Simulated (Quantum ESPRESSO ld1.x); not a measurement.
ld1.x (Quantum ESPRESSO 7.5) input

```
 &input
    zed=86.0,
    iswitch=1,
    rel=2,
    dft='REVPBE',
    config='[Xe] 4f14 5d9.5 6s2 6p2 5f0.5',
    rel_dist='average',
    verbosity='high',
    lsmall=.true.,
    prefix='ld1',
    max_out_wfc=37,
    file_charge='ld1.rho',
 /
```

Command: `OMP_NUM_THREADS=1 ld1.x < ld1.in > ld1.out`

It prints:

```
     Program LD1 v.7.5 starts

     --------------------------- All-electron run ----------------------------

     dirac relativistic calculation

     atomic number is 86.00
     dft =REVPBE   lsd =0 sic =0 latt =0  beta=0.20 tr2=1.0E-14
     Exchange-correlation= REVPBE
                           (   1   4   4   4   0   0   0)
     mesh =2133 r(mesh) =  99.64887 a.u. xmin = -8.00 dx = 0.00800
     1 Ry =  13.60569312 eV, c = 137.03599908

     n l j   nl                  e(Ry)          e(Ha)          e(eV)
     Spin orbit split results
     1 0 0.5 1S 1( 2.00)   -7240.063626598   -3620.031813299 -98506.0838944
     2 0 0.5 2S 1( 2.00)   -1319.933311166    -659.966655583 -17958.6075745
     2 1 0.5 2P 1( 2.00)   -1269.657283503    -634.828641752 -17274.5673707
     2 1 1.5 2P 1( 4.00)   -1067.415488326    -533.707744163 -14522.9275689
     3 0 0.5 3S 1( 2.00)    -326.288026069    -163.144013035  -4439.3747524
     3 1 0.5 3P 1( 2.00)    -303.575741445    -151.787870723  -4130.3583777
     3 1 1.5 3P 1( 4.00)    -257.828386931    -128.914193466  -3507.9339110
     4 0 0.5 4S 1( 2.00)     -80.432610953     -40.216305477  -1094.3414217
     4 1 0.5 4P 1( 2.00)     -70.436702574     -35.218351287   -958.3401598
     4 1 1.5 4P 1( 4.00)     -58.937058440     -29.468529220   -801.8795307
     3 2 1.5 3D 1( 4.00)    -221.146402032    -110.573201016  -3008.8500813
     3 2 2.5 3D 1( 6.00)    -211.573044962    -105.786522481  -2878.5979228
     5 0 0.5 5S 1( 2.00)     -18.190301516      -9.095150758   -247.4916602
     5 1 0.5 5P 1( 2.00)     -14.566165450      -7.283082725   -198.1827771
     5 1 1.5 5P 1( 4.00)     -12.146513391      -6.073256696   -165.2617337
     4 2 1.5 4D 1( 4.00)     -42.814753557     -21.407376778   -582.5243980
     4 2 2.5 4D 1( 6.00)     -40.672783257     -20.336391628   -553.3814075
     4 3 2.5 4F 1( 6.00)     -19.628829769      -9.814414885   -267.0638342
     4 3 3.5 4F 1( 8.00)     -19.110839258      -9.555419629   -260.0162143
     5 2 1.5 5D 1( 3.80)      -6.933635320      -3.466817660    -94.3369144
     5 2 2.5 5D 1( 5.70)      -6.598379935      -3.299189968    -89.7755325
     6 0 0.5 6S 1( 2.00)      -4.626722499      -2.313361249    -62.9497665
     6 1 0.5 6P 1( 0.67)      -3.640407086      -1.820203543    -49.5302617
     6 1 1.5 6P 1( 1.33)      -3.238861740      -1.619430870    -44.0669589
     5 3 2.5 5F 1( 0.21)      -1.896629220      -0.948314610    -25.8049551
     5 3 3.5 5F 1( 0.29)      -1.875587891      -0.937793946    -25.5186733
     Averaged results
     1 0     1S 1( 2.00)   -7240.063626598   -3620.031813299 -98506.0838944
     2 0     2S 1( 2.00)   -1319.933311166    -659.966655583 -17958.6075745
     2 1     2P 1( 6.00)   -1134.829420052    -567.414710026 -15440.1408362
     3 0     3S 1( 2.00)    -326.288026069    -163.144013035  -4439.3747524
     3 1     3P 1( 6.00)    -273.077505103    -136.538752551  -3715.4087332
     4 0     4S 1( 2.00)     -80.432610953     -40.216305477  -1094.3414217
     4 1     4P 1( 6.00)     -62.770273151     -31.385136576   -854.0330737
     3 2     3D 1(10.00)    -215.402387790    -107.701193895  -2930.6987862
     5 0     5S 1( 2.00)     -18.190301516      -9.095150758   -247.4916602
     5 1     5P 1( 6.00)     -12.953064078      -6.476532039   -176.2354148
     4 2     4D 1(10.00)     -41.529571377     -20.764785688   -565.0386037
     4 3     4F 1(14.00)     -19.332835191      -9.666417596   -263.0366228
     5 2     5D 1( 9.50)      -6.732482089      -3.366241045    -91.6000853
     6 0     6S 1( 2.00)      -4.626722499      -2.313361249    -62.9497665
     6 1     6P 1( 2.00)      -3.372710189      -1.686355094    -45.8880598
     5 3     5F 1( 0.50)      -1.884605604      -0.942302802    -25.6413655

     final scf error:  3.6E-15 reached in  35 iterations

     Etot =  -47233.678142 Ry,  -23616.839071 Ha, -642646.929872 eV

     Ekin =   56075.090757 Ry,   28037.545378 Ha,  762940.476678 eV
     Encl = -120163.905052 Ry,  -60081.952526 Ha,-1634913.216598 eV
     Eh   =   17701.628444 Ry,    8850.814222 Ha,  240842.924383 eV
     Exc  =    -846.492290 Ry,    -423.246145 Ha,  -11517.114335 eV

     normalization and overlap integrals

     s(1S/1S) =  1.000000  <r> =   0.0150  <r2> =    0.0003  r(max) =   0.0091
     LC norm =  0.89082540 + SC norm =  0.10917460 =  1.00000000
     s(1S/2S) = -0.000000
     s(1S/3S) = -0.000000
     s(1S/4S) =  0.000000
     s(1S/5S) =  0.000000
     s(1S/6S) =  0.000000
     s(2S/2S) =  1.000000  <r> =   0.0625  <r2> =    0.0047  r(max) =   0.0536
     LC norm =  0.97461047 + SC norm =  0.02538953 =  1.00000000
     s(2S/3S) =  0.000000
     s(2S/4S) =  0.000000
     s(2S/5S) =  0.000000
     s(2S/6S) =  0.000000
     s(2P/2P) =  1.000000  <r> =   0.0510  <r2> =    0.0033  r(max) =   0.0395
     LC norm =  0.97451915 + SC norm =  0.02548085 =  1.00000000
     s(2P/3P) =  0.000000
     s(2P/4P) =  0.000000
     s(2P/5P) =  0.000000
     s(2P/6P) =  0.000000
     s(2P/2P) =  1.000000  <r> =   0.0605  <r2> =    0.0045  r(max) =   0.0472
     LC norm =  0.97792117 + SC norm =  0.02207883 =  1.00000000
     s(2P/3P) =  0.000000
     s(2P/4P) =  0.000000
     s(2P/5P) =  0.000000
     s(2P/6P) =  0.000000
     s(3S/3S) =  1.000000  <r> =   0.1625  <r2> =    0.0304  r(max) =   0.1504
     LC norm =  0.99138391 + SC norm =  0.00861609 =  1.00000000
     s(3S/4S) =  0.000000
     s(3S/5S) =  0.000000
     s(3S/6S) =  0.000000
     s(3P/3P) =  1.000000  <r> =   0.1532  <r2> =    0.0275  r(max) =   0.1400
     LC norm =  0.99143965 + SC norm =  0.00856035 =  1.00000000
     s(3P/4P) =  0.000000
     s(3P/5P) =  0.000000
     s(3P/6P) =  0.000000
     s(3P/3P) =  1.000000  <r> =   0.1703  <r2> =    0.0337  r(max) =   0.1566
     LC norm =  0.99243329 + SC norm =  0.00756671 =  1.00000000
     s(3P/4P) =  0.000000
     s(3P/5P) =  0.000000
     s(3P/6P) =  0.000000
     s(4S/4S) =  1.000000  <r> =   0.3563  <r2> =    0.1435  r(max) =   0.3374
     LC norm =  0.99696766 + SC norm =  0.00303234 =  1.00000000
     s(4S/5S) =  0.000000
     s(4S/6S) =  0.000000
     s(4P/4P) =  1.000000  <r> =   0.3563  <r2> =    0.1445  r(max) =   0.3348
     LC norm =  0.99706793 + SC norm =  0.00293207 =  1.00000000
     s(4P/5P) =  0.000000
     s(4P/6P) =  0.000000
     s(4P/4P) =  1.000000  <r> =   0.3914  <r2> =    0.1741  r(max) =   0.3685
     LC norm =  0.99745015 + SC norm =  0.00254985 =  1.00000000
     s(4P/5P) =  0.000000
     s(4P/6P) =  0.000000
     s(3D/3D) =  1.000000  <r> =   0.1475  <r2> =    0.0255  r(max) =   0.1212
     LC norm =  0.99254376 + SC norm =  0.00745624 =  1.00000000
     s(3D/4D) =  0.000000
     s(3D/5D) =  0.000000
     s(3D/3D) =  1.000000  <r> =   0.1526  <r2> =    0.0272  r(max) =   0.1261
     LC norm =  0.99280250 + SC norm =  0.00719750 =  1.00000000
     s(3D/4D) =  0.000000
     s(3D/5D) = -0.000000
     s(5S/5S) =  1.000000  <r> =   0.7681  <r2> =    0.6600  r(max) =   0.7216
     LC norm =  0.99911335 + SC norm =  0.00088665 =  1.00000000
     s(5S/6S) =  0.000000
     s(5P/5P) =  1.000000  <r> =   0.8093  <r2> =    0.7362  r(max) =   0.7510
     LC norm =  0.99920239 + SC norm =  0.00079761 =  1.00000000
     s(5P/6P) =  0.000000
     s(5P/5P) =  1.000000  <r> =   0.8916  <r2> =    0.8933  r(max) =   0.8201
     LC norm =  0.99932492 + SC norm =  0.00067508 =  1.00000000
     s(5P/6P) =  0.000000
     s(4D/4D) =  1.000000  <r> =   0.3923  <r2> =    0.1776  r(max) =   0.3569
     LC norm =  0.99765532 + SC norm =  0.00234468 =  1.00000000
     s(4D/5D) =  0.000000
     s(4D/4D) =  1.000000  <r> =   0.4032  <r2> =    0.1874  r(max) =   0.3656
     LC norm =  0.99775142 + SC norm =  0.00224858 =  1.00000000
     s(4D/5D) = -0.000000
     s(4F/4F) =  1.000000  <r> =   0.4041  <r2> =    0.1934  r(max) =   0.3191
     LC norm =  0.99810156 + SC norm =  0.00189844 =  1.00000000
     s(4F/5F) = -0.000000
     s(4F/4F) =  1.000000  <r> =   0.4099  <r2> =    0.1988  r(max) =   0.3242
     LC norm =  0.99814074 + SC norm =  0.00185926 =  1.00000000
     s(4F/5F) = -0.000000
     s(5D/5D) =  1.000000  <r> =   1.0411  <r2> =    1.2352  r(max) =   0.9173
     LC norm =  0.99950495 + SC norm =  0.00049505 =  1.00000000
     s(5D/5D) =  1.000000  <r> =   1.0727  <r2> =    1.3114  r(max) =   0.9396
     LC norm =  0.99953106 + SC norm =  0.00046894 =  1.00000000
     s(6S/6S) =  1.000000  <r> =   1.7297  <r2> =    3.3305  r(max) =   1.5931
     LC norm =  0.99979652 + SC norm =  0.00020348 =  1.00000000
     s(6P/6P) =  1.000000  <r> =   1.9322  <r2> =    4.1668  r(max) =   1.7536
     LC norm =  0.99983674 + SC norm =  0.00016326 =  1.00000000
     s(6P/6P) =  1.000000  <r> =   2.1206  <r2> =    5.0127  r(max) =   1.9458
     LC norm =  0.99986197 + SC norm =  0.00013803 =  1.00000000
     s(5F/5F) =  1.000000  <r> =   1.9926  <r2> =    4.7410  r(max) =   1.5306
     LC norm =  0.99985908 + SC norm =  0.00014092 =  1.00000000
     s(5F/5F) =  1.000000  <r> =   2.0238  <r2> =    4.8844  r(max) =   1.5678
     LC norm =  0.99986377 + SC norm =  0.00013623 =  1.00000000

     LC charge = 81.37130993 + SC charge =  0.62869007 = 82.00000000

     ------------------------ End of All-electron run ------------------------
```

Run on one thread of a shared host, so times are rough (Intel(R) Xeon(R) Processor @ 2.60GHz): 1 s of CPU time, 1.1 s wall, 35 iterations on 2133 mesh points.
